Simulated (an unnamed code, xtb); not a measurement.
## Relative energy of two isomers of C3H2ClN3

Structure X is `Clc1cncnn1`, a singlet and structure Y is `Clc1nccnn1`, a singlet. Both are isolated molecules in the gas phase, relaxed with B3LYP/def2-SVP.

Energies in hartree; the thermal terms are from GFN2-xTB frequencies at re-optimised GFN2-xTB minima (ideal gas, soft modes damped towards free rotors, one conformer each, 298.15 K, 1 atm) and include the zero-point energy:

|  | X | Y |
| --- | --- | --- |
| E, CCSD(T)/def2-SVP | −738.249612 | −738.249316 |
| E, MP2/def2-SVP | −738.179484 | −738.179402 |
| E, MP2/def2-TZVPP | −738.903821 | −738.903595 |
| zero-point energy | 0.051931 | 0.051927 |
| H(298 K) − E | 0.058508 | 0.058487 |
| G(298 K) − E | 0.021739 | 0.021743 |

Problem. Correct the CCSD(T) difference for the basis set by the MP2 change, then work out ΔE, ΔE₀, ΔH and ΔG for X → Y in kcal/mol (1 Eh = 627.51 kcal/mol) and the equilibrium ratio [Y]/[X].

Solution. 1. Differences Y − X: CCSD(T) +0.000296, MP2 in the small set +0.000082, MP2 in the large set +0.000226 Eh.
2. ΔE = +0.000296 + (+0.000226 − (+0.000082)) = +0.000440 Eh = +0.28 kcal/mol.
3. ΔE₀ = ΔE + ΔZPE = +0.000440 + (−0.000004) Eh = +0.27 kcal/mol.
4. ΔH = ΔE + (−0.000021) Eh = +0.26 kcal/mol.
5. ΔG = ΔE + (+0.000004) Eh = +0.28 kcal/mol, so ΔS = (ΔH − ΔG)/T = −0.2 J/(mol K).
6. kT = 0.9442 mEh, so K = [Y]/[X] = exp(−ΔG/kT) = exp(−0.47) ≈ 0.62.

The two are too close for this level to say which is favoured. An error of 1 kcal/mol in ΔG would change K by a factor of 5.4. Mirror images and further conformers aren't counted.

As drawn, both hold the same kinds of bond in the same numbers.

Other levels gave ΔE = −0.6 (GFN2-xTB); +0.3 (HF/STO-3G, GFN2-xTB geometries); −0.2 (r2SCAN-D4/def2-SVP, GFN2-xTB geometries); −0.2 (B3LYP/def2-SVP); 0.0 (HF/def2-SVP); +0.1 (MP2/def2-SVP); +0.2 (CCSD(T)/def2-SVP) kcal/mol. The correlated steps freeze 11 core orbitals. Programs: unnamed code, xtb 6.7.1.

Wall times with 9 atoms in the input: unnamed code (10 runs), 0.3 to 17 s each. They ran on 2 threads of AMD EPYC 7R43 (Zen 3). Each time covers all that its run computed. The hosts were shared, and the unnamed code was a development build.
